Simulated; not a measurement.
C2H5GeN can be A, `[GeH3][N]1C=C1`, or B, `NC#[C][GeH3]`.

Gas-phase electronic energies from the program, PBE0-D4/def2-TZVP geometries. CBS: MP2 limit from def2 TZ/QZ plus the TZ coupled-cluster correction, frozen cores. DFT in def2-TZVPP. B3LYP here is the variant with VWN-RPA as its local correlation; programs differ in this. For Ge outer-core shells are correlated without core-valence functions, which leaves a few kJ/mol of doubt a bond. Scalar relativity is left out up to krypton. Each species was taken in one conformer, which may not be the lowest.

A:

```xyz
9

Ge   -0.749   -0.027    1.148
N     0.462   -0.743   -0.101
C     0.320   -0.266   -1.520
C     1.286    0.246   -0.877
H    -1.951   -0.984    1.234
H    -1.220    1.386    0.725
H    -0.034    0.036    2.508
H    -0.290   -0.479   -2.379
H     2.177    0.830   -0.737
```

B:

```xyz
9

N     1.454    1.009    1.731
C     0.666    0.466    0.794
C    -0.014   -0.005   -0.090
Ge   -1.062   -0.742   -1.470
H     1.046    1.764    2.261
H     1.961    0.355    2.308
H    -2.550   -0.495   -1.176
H    -0.703   -0.099   -2.819
H    -0.797   -2.253   -1.540
```

(1) Which is lower in electronic energy at CCSD(T)/CBS, and by how much? (An estimate is asked.)

(2) Give E(B) − E(A) in kcal/mol with HF/def2-TZVPP, B3LYP, PBE0-D4, MP2/def2-TZVPP, r2SCAN-D4, CCSD(T)/def2-SVP, B3LYP-D4. (An estimate is asked.)

(3) Does the order hold for the free energy at 298.15 K (harmonic terms from PBE0-D4)? (Best estimate.)

Largest T1 diagnostic: 0.013.

## Answers

(1) Computed: B, by 47.8 kcal/mol.

(2) The program gave: HF/def2-TZVPP -57.8, B3LYP -50.6, PBE0-D4 -48.0, MP2/def2-TZVPP -50.0, r2SCAN-D4 -48.4, CCSD(T)/def2-SVP -49.6, B3LYP-D4 -49.6. None reverses the order clearly.

(3) Computed: Yes: G(B) − G(A) = -46.9 kcal/mol, for one conformer each. Modes under 60 cm⁻¹, often nearly free rotors, make the harmonic entropy too high.

At CCSD(T), def2-SVP lies −1.8 kcal/mol from the extrapolated value and def2-TZVPP −1.0 kcal/mol. From r2SCAN to r2SCAN0 (25 % exact exchange), in def2-TZVPP and without D4, E(B) − E(A) moves by −1.6 kcal/mol.

Wall-clock times of runs on species here (9 atoms): PBE0-D4/def2-TZVPP single point (2 runs), 3.1 to 3.4 s each; B3LYP-D4/def2-TZVPP single point (2 runs), 4.8 to 5.5 s each; r2SCAN-D4/def2-TZVPP single point (2 runs), 5.5 to 6 s each; PBE0-D4/def2-TZVP relaxation (2 runs), 22 to 29 s each; CCSD(T)/def2-TZVPP single point (2 runs), 1.9 to 2.3 min each; PBE0-D4/def2-TZVP vibrational analysis (2 runs), 2.4 to 2.7 min each. They ran on 2 threads of Arm Neoverse V1 or Arm Neoverse V2. The hosts were shared, so the times are rough. The program was a development build.
